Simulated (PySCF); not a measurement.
PySCF input file for Si(Cl)(Br)(vinyl)(NH2) (C2H5BrClNSi), SMILES C=C[Si](N)(Cl)Br, PBE/def2-TZVP. The structure is a stationary point at B3LYP-D3(BJ)/def2-SVP. One conformer was computed; it need not be the lowest.

```python
import numpy as np
from pyscf import gto, scf, dft, lo
from pyscf.data import radii
from pyscf.prop.polarizability import rks as pol

mol = gto.M(
    atom='''
    C    -2.54743044   -0.56801918   -1.56737009
    C    -1.77721035    0.34206789   -0.95555680
    Si   -0.00185484    0.00669128   -0.55264476
    N     0.57091599   -1.37146821   -1.39758268
    Cl    1.05851311    1.75858436   -0.96567333
    Br    0.28487365   -0.43380002    1.62389185
    H    -2.15483310   -1.55286475   -1.84187104
    H    -3.59635902   -0.36979917   -1.81412735
    H    -2.19906651    1.31828014   -0.68827600
    H     1.34180186   -1.90369525   -1.00496262
    H     0.62055679   -1.34254685   -2.41286470
    ''',
    basis='def2-TZVP',
    charge=0,
    spin=0,
    max_memory=1600,
    verbose=4,
)
mf = dft.RKS(mol, xc='pbe').density_fit(auxbasis='def2-universal-jkfit')
mf.grids.level = 3
mf.conv_tol = 1e-10
mf.max_cycle = 100
mf.kernel()
mf.analyze()

# [left out here: the lines that compute and print the populations, bond orders and multipoles]
```

Log of the run:

```
PySCF version 2.14.0

[INPUT] verbose = 4
[INPUT] num. atoms = 11
[INPUT] num. electrons = 90
[INPUT] charge = 0
[INPUT] spin (= nelec alpha-beta = 2S) = 0
[INPUT] symmetry False subgroup None
[INPUT] Mole.unit = angstrom
[INPUT] Symbol           X                Y                Z      unit          X                Y                Z       unit  Magmom
[INPUT]  1 C     -2.547430440000  -0.568019180000  -1.567370090000 AA   -4.813945852980  -1.073400683700  -2.961900205935 Bohr   0.0
[INPUT]  2 C     -1.777210350000   0.342067890000  -0.955556800000 AA   -3.358440827242   0.646414628108  -1.805740648466 Bohr   0.0
[INPUT]  3 Si    -0.001854840000   0.006691280000  -0.552644760000 AA   -0.003505139605   0.012644686623  -1.044347240576 Bohr   0.0
[INPUT]  4 N      0.570915990000  -1.371468210000  -1.397582680000 AA    1.078874861235  -2.591699305447  -2.641048501636 Bohr   0.0
[INPUT]  5 Cl     1.058513110000   1.758584360000  -0.965673330000 AA    2.000299877162   3.323242807344  -1.824858119497 Bohr   0.0
[INPUT]  6 Br     0.284873650000  -0.433800020000   1.623891850000 AA    0.538333178605  -0.819763230631   3.068710852413 Bohr   0.0
[INPUT]  7 H     -2.154833100000  -1.552864750000  -1.841871040000 AA   -4.072044403148  -2.934489085991  -3.480631822368 Bohr   0.0
[INPUT]  8 H     -3.596359020000  -0.369799170000  -1.814127350000 AA   -6.796133593409  -0.698819152391  -3.428203846583 Bohr   0.0
[INPUT]  9 H     -2.199066510000   1.318280140000  -0.688276000000 AA   -4.155633433603   2.491188420053  -1.300653138111 Bohr   0.0
[INPUT] 10 H      1.341801860000  -1.903695250000  -1.004962620000 AA    2.535638028832  -3.597462647135  -1.899104117225 Bohr   0.0
[INPUT] 11 H      0.620556790000  -1.342546850000  -2.412864700000 AA    1.172682377839  -2.537045855898  -4.559653458631 Bohr   0.0

nuclear repulsion = 590.937824824674
number of shells = 95
number of NR pGTOs = 407
number of NR cGTOs = 245
basis = def2-TZVP
ecp = {}


[settings echo left out]
[...]
MO #237 energy= 7.3403023931479    occ= 0
MO #238 energy= 10.585240443224    occ= 0
MO #239 energy= 10.5985837720639   occ= 0
MO #240 energy= 10.7662824510881   occ= 0
MO #241 energy= 11.4812915949523   occ= 0
MO #242 energy= 21.7393072541388   occ= 0
MO #243 energy= 22.259780476554    occ= 0
MO #244 energy= 24.8252698393856   occ= 0
MO #245 energy= 31.4108429669348   occ= 0
 ** Mulliken pop on meta-lowdin orthogonal AOs  **
 ** Mulliken pop  **
pop of  0 C 1s            1.99985
pop of  0 C 2s            1.03600
pop of  0 C 3s            0.00357
pop of  0 C 4s            0.00062
pop of  0 C 5s            0.00006
pop of  0 C 2px           1.09119
pop of  0 C 2py           1.08166
pop of  0 C 2pz           0.97154
pop of  0 C 3px           0.00375
pop of  0 C 3py           0.00437
pop of  0 C 3pz           0.00240
pop of  0 C 4px           0.00069
pop of  0 C 4py           0.00066
pop of  0 C 4pz           0.00076
pop of  0 C 3dxy          0.00157
pop of  0 C 3dyz          0.00101
pop of  0 C 3dz^2         0.00110
pop of  0 C 3dxz          0.00082
pop of  0 C 3dx2-y2       0.00068
pop of  0 C 4dxy          0.00006
pop of  0 C 4dyz          0.00010
pop of  0 C 4dz^2         0.00010
pop of  0 C 4dxz          0.00007
pop of  0 C 4dx2-y2       0.00046
pop of  0 C 4f-3          0.00022
pop of  0 C 4f-2          0.00041
pop of  0 C 4f-1          0.00017
pop of  0 C 4f+0          0.00035
pop of  0 C 4f+1          0.00020
pop of  0 C 4f+2          0.00030
pop of  0 C 4f+3          0.00062
pop of  1 C 1s            1.99985
pop of  1 C 2s            1.06899
pop of  1 C 3s            0.00349
pop of  1 C 4s            0.00175
pop of  1 C 5s            0.00020
pop of  1 C 2px           1.15089
pop of  1 C 2py           1.09546
pop of  1 C 2pz           1.02321
pop of  1 C 3px           0.00308
pop of  1 C 3py           0.00332
pop of  1 C 3pz           0.00347
pop of  1 C 4px           0.00131
pop of  1 C 4py           0.00069
pop of  1 C 4pz           0.00052
pop of  1 C 3dxy          0.00130
pop of  1 C 3dyz          0.00129
pop of  1 C 3dz^2         0.00164
pop of  1 C 3dxz          0.00098
pop of  1 C 3dx2-y2       0.00139
pop of  1 C 4dxy          0.00052
pop of  1 C 4dyz          0.00015
pop of  1 C 4dz^2         0.00030
pop of  1 C 4dxz          0.00044
pop of  1 C 4dx2-y2       0.00045
pop of  1 C 4f-3          0.00024
pop of  1 C 4f-2          0.00050
pop of  1 C 4f-1          0.00022
pop of  1 C 4f+0          0.00046
pop of  1 C 4f+1          0.00032
pop of  1 C 4f+2          0.00033
pop of  1 C 4f+3          0.00078
pop of  2 Si 1s           1.99998
pop of  2 Si 2s           1.99960
pop of  2 Si 3s           0.96365
pop of  2 Si 4s           0.00671
pop of  2 Si 5s           0.00037
pop of  2 Si 2px          1.99981
pop of  2 Si 2py          1.99980
pop of  2 Si 2pz          1.99979
pop of  2 Si 3px          0.72918
pop of  2 Si 3py          0.61879
pop of  2 Si 3pz          0.61201
pop of  2 Si 4px          0.00939
pop of  2 Si 4py          0.01132
pop of  2 Si 4pz          0.01119
pop of  2 Si 5px          0.00139
pop of  2 Si 5py          0.00136
pop of  2 Si 5pz          0.00057
pop of  2 Si 6px          0.00016
pop of  2 Si 6py          0.00015
pop of  2 Si 6pz          0.00007
pop of  2 Si 3dxy         0.01022
pop of  2 Si 3dyz         0.01251
pop of  2 Si 3dz^2        0.01101
pop of  2 Si 3dxz         0.01399
pop of  2 Si 3dx2-y2      0.01520
pop of  2 Si 4dxy         0.00337
pop of  2 Si 4dyz         0.00214
pop of  2 Si 4dz^2        0.00303
pop of  2 Si 4dxz         0.00131
pop of  2 Si 4dx2-y2      0.00280
pop of  2 Si 4f-3         0.00123
pop of  2 Si 4f-2         0.00026
pop of  2 Si 4f-1         0.00111
pop of  2 Si 4f+0         0.00142
pop of  2 Si 4f+1         0.00067
pop of  2 Si 4f+2         0.00053
pop of  2 Si 4f+3         0.00118
pop of  3 N 1s            1.99989
pop of  3 N 2s            1.34172
pop of  3 N 3s            0.00241
pop of  3 N 4s            0.00208
pop of  3 N 5s            0.00015
pop of  3 N 2px           1.54657
pop of  3 N 2py           1.50856
pop of  3 N 2pz           1.26941
pop of  3 N 3px           0.01261
pop of  3 N 3py           0.01163
pop of  3 N 3pz           0.00198
pop of  3 N 4px           0.00073
pop of  3 N 4py           0.00122
pop of  3 N 4pz           0.00070
pop of  3 N 3dxy          0.00243
pop of  3 N 3dyz          0.00112
pop of  3 N 3dz^2         0.00164
pop of  3 N 3dxz          0.00066
pop of  3 N 3dx2-y2       0.00140
pop of  3 N 4dxy          0.00036
pop of  3 N 4dyz          0.00025
pop of  3 N 4dz^2         0.00027
pop of  3 N 4dxz          0.00007
pop of  3 N 4dx2-y2       0.00018
pop of  3 N 4f-3          0.00046
pop of  3 N 4f-2          0.00040
pop of  3 N 4f-1          0.00008
pop of  3 N 4f+0          0.00079
pop of  3 N 4f+1          0.00006
pop of  3 N 4f+2          0.00007
pop of  3 N 4f+3          0.00028
pop of  4 Cl 1s           1.99999
pop of  4 Cl 2s           1.99963
pop of  4 Cl 3s           1.87481
pop of  4 Cl 4s           0.00225
pop of  4 Cl 5s           0.00023
pop of  4 Cl 2px          1.99989
pop of  4 Cl 2py          1.99988
pop of  4 Cl 2pz          1.99989
pop of  4 Cl 3px          1.83411
pop of  4 Cl 3py          1.66886
pop of  4 Cl 3pz          1.89622
pop of  4 Cl 4px          0.00175
pop of  4 Cl 4py          0.00176
pop of  4 Cl 4pz          0.00155
pop of  4 Cl 5px          0.00028
pop of  4 Cl 5py          0.00072
pop of  4 Cl 5pz          0.00015
pop of  4 Cl 6px          0.00013
pop of  4 Cl 6py          0.00012
pop of  4 Cl 6pz          0.00014
pop of  4 Cl 3dxy         0.00702
pop of  4 Cl 3dyz         0.00346
pop of  4 Cl 3dz^2        0.00274
pop of  4 Cl 3dxz         0.00141
pop of  4 Cl 3dx2-y2      0.00425
pop of  4 Cl 4dxy         0.00050
pop of  4 Cl 4dyz         0.00039
pop of  4 Cl 4dz^2        0.00017
pop of  4 Cl 4dxz         0.00018
pop of  4 Cl 4dx2-y2      0.00038
pop of  4 Cl 4f-3         0.00027
pop of  4 Cl 4f-2         0.00024
pop of  4 Cl 4f-1         0.00023
pop of  4 Cl 4f+0         0.00016
pop of  4 Cl 4f+1         0.00009
pop of  4 Cl 4f+2         0.00011
pop of  4 Cl 4f+3         0.00057
pop of  5 Br 1s           1.99997
pop of  5 Br 2s           1.99923
pop of  5 Br 3s           1.99859
pop of  5 Br 4s           1.91491
pop of  5 Br 5s           0.00185
pop of  5 Br 6s           0.00187
pop of  5 Br 2px          1.99998
pop of  5 Br 2py          1.99998
pop of  5 Br 2pz          1.99998
pop of  5 Br 3px          1.99974
pop of  5 Br 3py          1.99974
pop of  5 Br 3pz          1.99965
pop of  5 Br 4px          1.91748
pop of  5 Br 4py          1.90501
pop of  5 Br 4pz          1.49081
pop of  5 Br 5px          0.00191
pop of  5 Br 5py          0.00156
pop of  5 Br 5pz          0.00214
pop of  5 Br 6px          0.00025
pop of  5 Br 6py          0.00026
pop of  5 Br 6pz          0.00061
pop of  5 Br 3dxy         1.99989
pop of  5 Br 3dyz         1.99986
pop of  5 Br 3dz^2        1.99985
pop of  5 Br 3dxz         1.99986
pop of  5 Br 3dx2-y2      1.99989
pop of  5 Br 4dxy         0.00042
pop of  5 Br 4dyz         0.00348
pop of  5 Br 4dz^2        0.00861
pop of  5 Br 4dxz         0.00309
pop of  5 Br 4dx2-y2      0.00065
pop of  5 Br 5dxy         0.00013
pop of  5 Br 5dyz         0.00046
pop of  5 Br 5dz^2        0.00043
pop of  5 Br 5dxz         0.00053
pop of  5 Br 5dx2-y2      0.00026
pop of  5 Br 6dxy         0.00001
pop of  5 Br 6dyz         0.00003
pop of  5 Br 6dz^2        0.00006
pop of  5 Br 6dxz         0.00003
pop of  5 Br 6dx2-y2      0.00002
pop of  5 Br 4f-3         0.00001
pop of  5 Br 4f-2         0.00009
pop of  5 Br 4f-1         0.00056
pop of  5 Br 4f+0         0.00103
pop of  5 Br 4f+1         0.00046
pop of  5 Br 4f+2         0.00012
pop of  5 Br 4f+3         0.00001
pop of  6 H 1s            0.86331
pop of  6 H 2s            0.00545
pop of  6 H 3s            0.00288
pop of  6 H 2px           0.00021
pop of  6 H 2py           0.00065
pop of  6 H 2pz           0.00021
pop of  7 H 1s            0.86318
pop of  7 H 2s            0.00509
pop of  7 H 3s            0.00276
pop of  7 H 2px           0.00067
pop of  7 H 2py           0.00009
pop of  7 H 2pz           0.00018
pop of  8 H 1s            0.85403
pop of  8 H 2s            0.00497
pop of  8 H 3s            0.00276
pop of  8 H 2px           0.00014
pop of  8 H 2py           0.00054
pop of  8 H 2pz           0.00016
pop of  9 H 1s            0.73697
pop of  9 H 2s            0.00547
pop of  9 H 3s            0.00418
pop of  9 H 2px           0.00106
pop of  9 H 2py           0.00098
pop of  9 H 2pz           0.00021
pop of  10 H 1s           0.74222
pop of  10 H 2s           0.00505
pop of  10 H 3s           0.00408
pop of  10 H 2px          0.00088
pop of  10 H 2py          0.00081
pop of  10 H 2pz          0.00059
 [note: PySCF takes these on meta-Lowdin orbitals]
 ** Mulliken atomic charges  **
charge of    0C =     -0.20538
charge of    1C =     -0.36757
charge of    2Si =      0.95275
charge of    3N =     -0.71016
charge of    4Cl =     -0.30451
charge of    5Br =     -0.25536
charge of    6H =      0.12729
charge of    7H =      0.12803
charge of    8H =      0.13739
charge of    9H =      0.25114
charge of   10H =      0.24637
Dipole moment(X, Y, Z, Debye): -0.70268, -1.45007, -1.94507
Mulliken charges [-0.2275 -0.2044  0.561  -0.5622 -0.2215 -0.2102  0.1379  0.1262  0.1214
  0.2419  0.2374] spin [0. 0. 0. 0. 0. 0. 0. 0. 0. 0. 0.]
lowdin charges [-0.1867 -0.2976 -0.4361 -0.2243  0.2179  0.1953  0.1279  0.1246  0.1468
  0.1659  0.1663] spin [0. 0. 0. 0. 0. 0. 0. 0. 0. 0. 0.]
meta_lowdin charges [-0.2054 -0.3676  0.9528 -0.7102 -0.3045 -0.2554  0.1273  0.128   0.1374
  0.2511  0.2464] spin [0. 0. 0. 0. 0. 0. 0. 0. 0. 0. 0.]
IAO charges [-0.2624 -0.4497  1.0788 -0.8367 -0.3239 -0.2509  0.1563  0.1571  0.1678
  0.2845  0.2792] spin [0. 0. 0. 0. 0. 0. 0. 0. 0. 0. 0.]
bond order C1-C2: Mayer 1.902, Wiberg (Lowdin) 2.193
bond order C1-Si3: Mayer 0.086, Wiberg (Lowdin) 0.278
bond order C2-Si3: Mayer 1.011, Wiberg (Lowdin) 1.110
bond order Si3-N4: Mayer 1.230, Wiberg (Lowdin) 1.541
bond order Si3-Cl5: Mayer 1.166, Wiberg (Lowdin) 1.749
bond order Si3-Br6: Mayer 1.117, Wiberg (Lowdin) 1.698
bond order C1-H7: Mayer 0.938, Wiberg (Lowdin) 0.883
bond order C2-H7: Mayer 0.008, Wiberg (Lowdin) 0.113
bond order C1-H8: Mayer 0.939, Wiberg (Lowdin) 0.889
bond order C2-H8: Mayer 0.010, Wiberg (Lowdin) 0.117
bond order C1-H9: Mayer 0.004, Wiberg (Lowdin) 0.115
bond order C2-H9: Mayer 0.924, Wiberg (Lowdin) 0.833
bond order Si3-H10: Mayer 0.026, Wiberg (Lowdin) 0.102
bond order N4-H10: Mayer 0.910, Wiberg (Lowdin) 0.942
bond order N4-H11: Mayer 0.907, Wiberg (Lowdin) 0.940
dipole / D [-0.7027 -1.4501 -1.9451] traceless quadrupole (Buckingham) / D A [[ 2.6156 -5.8371  1.2904]
 [-5.8371 -3.2602  5.567 ]
 [ 1.2904  5.567   0.6446]]
ESP charges [-0.2832 -0.1045  0.23   -0.8499 -0.1335 -0.0853  0.1706  0.1443  0.132
  0.3826  0.397 ]
Isotropic polarizability 89.3425687
Polarizability anisotropy 5.47705793948
 [note: both in bohr^3. PySCF forms this anisotropy from the diagonal elements alone (xx 91.79, yy 85.77, zz 90.46); it leaves out xy 8.60, xz 11.06 and yz 0.73, so the true, rotation-invariant anisotropy is much larger]
```

The calculation finished and met its thresholds.
